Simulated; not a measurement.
The first iterations of a band of CH₆BClO (10 atoms, charge 0, multiplicity 1).

These are results of RKS PBE-D4/6-31G* in the program, not measurements.

* movable images: 5
* climbing image: yes
* spring: 5.0 eV/Å²
* optimiser: quadratic models (default)
* start path: through a guess of the saddle point
* force threshold: 0.03 eV/Å
* iteration limit: 60
* end points: relaxed

First end point:

```xyz
10
Properties=species:S:1:pos:R:3
B 0.089 -0.034 0.237
H 0.204 -0.647 1.274
C 1.310 0.065 -0.772
H 1.503 -0.931 -1.208
H 1.128 0.747 -1.624
H 2.239 0.382 -0.266
Cl -1.572 -0.361 -0.573
O -0.135 1.561 0.819
H -0.386 2.082 0.020
H -0.965 1.511 1.348
```

Last end point:

```xyz
10
Properties=species:S:1:pos:R:3
B -0.047 0.589 -0.805
H -0.142 0.294 3.409
C 1.388 0.055 -1.135
H 1.406 -1.050 -1.101
H 1.686 0.334 -2.161
H 2.141 0.440 -0.428
Cl -1.450 0.143 -1.851
O -0.273 1.393 0.272
H -1.219 1.634 0.353
H -0.075 0.546 2.703
```

| iteration | highest image above the first end (eV) | largest band force component (eV/Å) |
| --- | --- | --- |
| 1 | 2.588 | 5.793 |
| 2 | 1.840 | 3.716 |
| 3 | 1.325 | 1.750 |
| 4 | 0.564 | 2.713 |
| 5 | 0.504 | 1.297 |
| 6 | 0.342 | 0.566 |

Task: Does the band converge within its limit, and where does its top end?

Result: The forces met the threshold. It ended after 19 iterations with the highest image 0.945 eV above the first end. Neighbouring images differ by up to 1.6 eV, so the band resolves the path poorly. A vibrational analysis at the climbing image gives one clearly imaginary mode, 1234i cm⁻¹: a first-order saddle point. The orbitals stay closed-shell, which can raise the energy where a bond breaks towards radicals; this wasn't checked here.

Run time: 4 min on 1 thread of Arm Neoverse V1 (shared host), peak memory 0.13 GiB.
